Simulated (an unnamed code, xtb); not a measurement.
# Ligand exchange: KBr + CHCl2F → KF + CHBrCl2

Gas-phase species: KBr, singlet; CHCl2F (dichlorofluoromethane) `FC(Cl)Cl`, singlet; KF, singlet; CHBrCl2 (bromodichloromethane) `ClC(Cl)Br`, singlet. The partners trade Br for F: K–Br and C–F bonds give way to K–F and C–Br.

Shapes, held fixed at every level: PBE0-D4/def2-TZVP. Programs: unnamed code, xtb 6.7.1. The zero-point and thermal change to 298 K, harmonic and unscaled (PBE0-D4/def2-TZVP), is -4.0 kJ/mol.

Q: Estimate ΔH(298 K) of this reaction.

A: The highest level, CCSD(T)/def2-TZVPP, gives ΔH(298 K) = +107.0 kJ/mol; the levels span +85.6 to +137.6. The column of differences is taken from that level and isn't an error. No measured value is set beside it here. Relativity is left out for Br. Outer-core shells of Br, K are correlated, in sets that cover them unevenly. Sets without diffuse functions underbind ionic bonds of s-block metals.

```tsv
level	kind	ΔH(298 K) (kJ/mol)	less CCSD(T)/def2-TZVPP
GFN2-xTB	semi-empirical	+85.6	-21.4
SPW92/def2-TZVPP	LDA	+96.8	-10.2
r2SCAN-D4/def2-TZVPP	meta-GGA	+108.3	+1.3
B3LYP-D4/def2-TZVPP	global hybrid	+97.1	-9.9
BHLYP-D4/def2-TZVPP	global hybrid	+117.4	+10.4
wB97X-V/def2-TZVPP	range-separated hybrid	+109.1	+2.1
CCSD(T)/def2-SVP	coupled cluster or CI	+137.6	+30.6
CCSD(T)/def2-TZVPP	coupled cluster or CI	+107.0	0.0
```

Hardware: 44 runs behind this, on 1 to 4 threads of various AMD EPYC, Arm Neoverse and Intel Xeon processors (where recorded). The unnamed code was a development build.
